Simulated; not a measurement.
Reactions of `[SiH3]B(Cl)[SeH]`.

Gas-phase electronic energies from the program, PBE0-D4/def2-TZVP geometries. CCSD(T)/CBS is the MP2 limit (def2-TZVPP, def2-QZVPP) plus CCSD(T) − MP2 in def2-TZVPP, frozen cores. This one scheme is used for every species, atoms too. Functionals use def2-TZVPP. B3LYP here is the variant with VWN-RPA as its local correlation; programs differ in this. Open shells (•) are unrestricted, without spin–orbit coupling. Spin–orbit coupling would lower the free atoms: a little for B, Cl, Si; clearly for Se. Elements past krypton have def2 core potentials. Bonds to Br, In, Se, Y are less sure, by a few kJ/mol each and by 10 to 20 or more in all where they break to atoms, as the def2 sets lack core-valence functions. Scalar relativity is left out up to krypton. Each species was taken in one conformer, which may not be the lowest. Close contacts that the SMILES don't draw, and that count in the energies: Se···B 2.35 Å in `CBC[SeH]`.

```json
{"reaction": "`[SiH3]B(Cl)[SeH]` → `B[Se][SiH2]Cl`", "PBE-D4 (eV)": "-0.66", "B2PLYP (eV)": "-0.82", "B3LYP-D4 (eV)": "-0.79", "CCSD/CBS(def2) (eV)": "-0.88", "CCSD(T)/CBS(def2) (eV)": "-0.84"}
{"reaction": "`[SiH3]B(Cl)[SeH]` + `CBCOC` → `COB([SiH3])Cl` + `CBC[SeH]`", "PBE-D4 (eV)": "-1.24", "B2PLYP (eV)": "-1.25", "B3LYP-D4 (eV)": "-1.22", "CCSD/CBS(def2) (eV)": "-1.23", "CCSD(T)/CBS(def2) (eV)": "-1.27"}
{"reaction": "`[SiH3]B(Cl)[SeH]` + H₂ → `ClB[SeH]` + SiH₄", "PBE-D4 (eV)": "-0.20", "B2PLYP (eV)": "-0.42", "B3LYP-D4 (eV)": "-0.33", "CCSD/CBS(def2) (eV)": "-0.37", "CCSD(T)/CBS(def2) (eV)": "-0.31"}
{"reaction": "`[SiH3]B(Cl)[SeH]` + `C[O][AlH][O]C` → `C[O][AlH][SeH]` + `COB([SiH3])Cl`", "PBE-D4 (eV)": "-0.57", "B2PLYP (eV)": "-0.56", "B3LYP-D4 (eV)": "-0.56", "CCSD/CBS(def2) (eV)": "-0.57", "CCSD(T)/CBS(def2) (eV)": "-0.56"}
{"reaction": "`[SiH3]B(Cl)[SeH]` + `OC(F)[SiH2]Br` → `OC(F)B([SiH3])Cl` + `[SeH][SiH2]Br`", "PBE-D4 (eV)": "0.08", "B2PLYP (eV)": "0.06", "B3LYP-D4 (eV)": "0.05", "CCSD/CBS(def2) (eV)": "0.03", "CCSD(T)/CBS(def2) (eV)": "0.06"}
{"reaction": "`[SiH3]B(Cl)[SeH]` + `CBCl` → `CB(Cl)[SeH]` + `[SiH3]BCl`", "PBE-D4 (eV)": "0.16", "B2PLYP (eV)": "0.14", "B3LYP-D4 (eV)": "0.15", "CCSD/CBS(def2) (eV)": "0.13", "CCSD(T)/CBS(def2) (eV)": "0.14"}
{"reaction": "`[SiH3]B(Cl)[SeH]` + `[OH][Y]([OH])[F]` → `FB([SiH3])[SeH]` + `[OH][Y]([OH])[Cl]`", "PBE-D4 (eV)": "-0.36", "B2PLYP (eV)": "-0.49", "B3LYP-D4 (eV)": "-0.46", "CCSD/CBS(def2) (eV)": "-0.48", "CCSD(T)/CBS(def2) (eV)": "-0.44"}
{"reaction": "`[SiH3]B(Cl)[SeH]` → B• + Cl• + 4 H• + Se• + Si•", "PBE-D4 (eV)": "25.30", "B2PLYP (eV)": "24.61", "B3LYP-D4 (eV)": "24.94", "CCSD/CBS(def2) (eV)": "24.62", "CCSD(T)/CBS(def2) (eV)": "25.03"}
{"reaction": "`[SiH3]B(Cl)[SeH]` + `C[Si](O)(F)Cl` → `C[Si](F)(Cl)[SeH]` + `OB([SiH3])Cl`", "PBE-D4 (eV)": "-0.11", "B2PLYP (eV)": "-0.05", "B3LYP-D4 (eV)": "-0.08", "CCSD/CBS(def2) (eV)": "-0.03", "CCSD(T)/CBS(def2) (eV)": "-0.02"}
{"reaction": "`[SiH3]B(Cl)[SeH]` + `C[O][InH2]` → `[SeH][InH2]` + `COB([SiH3])Cl`", "PBE-D4 (eV)": "-1.49", "B2PLYP (eV)": "-1.60", "B3LYP-D4 (eV)": "-1.61", "CCSD/CBS(def2) (eV)": "-1.58", "CCSD(T)/CBS(def2) (eV)": "-1.53"}
```

Largest T1 diagnostic: 0.017, for `C[O][InH2]`.

Wall times of runs on species here (2 to 14 atoms): PBE-D4/def2-TZVPP single point (24 runs), 0.1 to 4.9 s each on 2 to 4 threads; PBE0-D4/def2-TZVPP single point (24 runs), 0.05 to 7.5 s each on 2 to 4 threads; CCSD(T)/def2-QZVPP single point (4 runs), 0.15 to 14 s each on 2 threads, plus one NVIDIA H100 GPU for 2 of the runs; MP2/def2-QZVPP single point (20 runs), 6 to 46 s each on 2 to 4 threads; CCSD(T)/def2-TZVPP single point (24 runs), 0.1 s to 7.1 min each on 2 to 4 threads, plus one NVIDIA H100 GPU for one of the runs; PBE0-D4/def2-TZVP vibrational analysis (16 runs), 0.15 s to 5.4 min each on 2 to 4 threads. They ran on various AMD EPYC and Arm Neoverse processors (where recorded). Some hosts and some GPUs were shared with other jobs. The program was a development build.
